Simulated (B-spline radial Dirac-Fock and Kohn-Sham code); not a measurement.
# X-ray scattering factor of Cm⁴⁰⁺

System: curium as Cm⁴⁰⁺, configuration [Kr] 4d10 4f10.

These are calculated numbers from a radial atomic solver; the model is Dirac-Fock orbitals of the configuration average with a finite nucleus. f₀ is the Fourier transform of the spherical electron density, S the Waller-Hartree incoherent function, and s = sin θ/λ.

| s (Å⁻¹) | f₀ | S |
| --- | --- | --- |
| 0 | 56.000 | 0.000 |
| 0.05 | 55.936 | 0.045 |
| 0.1 | 55.746 | 0.181 |
| 0.15 | 55.431 | 0.405 |
| 0.2 | 54.995 | 0.715 |
| 0.25 | 54.441 | 1.105 |
| 0.3 | 53.776 | 1.572 |
| 0.35 | 53.004 | 2.109 |
| 0.4 | 52.135 | 2.710 |
| 0.45 | 51.175 | 3.367 |
| 0.5 | 50.133 | 4.073 |
| 0.6 | 47.841 | 5.604 |
| 0.7 | 45.336 | 7.244 |
| 0.8 | 42.695 | 8.940 |
| 0.9 | 39.994 | 10.648 |
| 1 | 37.302 | 12.333 |
| 1.1 | 34.678 | 13.972 |
| 1.2 | 32.173 | 15.549 |
| 1.4 | 27.654 | 18.498 |
| 1.6 | 23.912 | 21.185 |
| 1.8 | 20.961 | 23.649 |
| 2 | 18.708 | 25.933 |
| 2.5 | 15.169 | 30.966 |
| 3 | 13.010 | 35.051 |
| 3.5 | 11.181 | 38.238 |
| 4 | 9.488 | 40.715 |
| 5 | 6.889 | 44.327 |
| 6 | 5.468 | 46.881 |

f₀ starts at the number of electrons, 56, and has fallen to half at s ≈ 1.38 Å⁻¹. The sum of ⟨r²⟩ over the electrons is 3.454 bohr².
